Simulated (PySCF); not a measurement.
Predicted microwave data (PBE0-D3(BJ)/def2-SVP geometry optimisation, gas phase, def2 core potentials past Kr (PySCF)) for one isomer of C2H7InO:

| Item | Value |
| --- | --- |
| Rotational constants | A = 11296, B = 1907, C = 1666 MHz |
| Dipole components | \|μa\| = 0.45 D, \|μb\| = 1.47 D, \|μc\| = 0.00 D |
| Inertial defect | -6.35 u·Å² |
| κ | -0.95 |

Question: Which structure is it? (One computed conformer of each.)
A. `[H][In]([H])[O]CC` (InH2(OEt))
B. InMe2(OH) (`[CH3][In]([CH3])[OH]`)

Answer: A. It is [H][In]([H])[O]CC, a near-prolate asymmetric top, point group Cs. The candidates at the same level (rigid rotor, commonest isotopes):

```
              SMILES  A (MHz)  B (MHz)  C (MHz)  μa (D)  μb (D)  μc (D)  Δ (u·Å²)  point group                        rotor
   [H][In]([H])[O]CC    11296     1907     1666    0.45    1.47    0.00     -6.35           Cs  near-prolate asymmetric top
[CH3][In]([CH3])[OH]     5133     3812     2250    1.47    1.75    0.06     -6.40            –               asymmetric top
```

`[CH3][In]([CH3])[OH]` has B 100 % too high. In the right answer the mirror of this Cs structure is the ab plane, so μc vanishes by symmetry (the 0.02 D computed is a residue). No structure here is proved a minimum.

Timing: of two timed runs behind this (PBE0-D3(BJ)/def2-SVP geometry optimisation; inputs of 11 atoms), the shorter took 16 s of wall time and the longer 30 s, on one thread of AMD EPYC 7R43 or AMD EPYC 9B45. The hosts were shared with other jobs, which can slow a run.
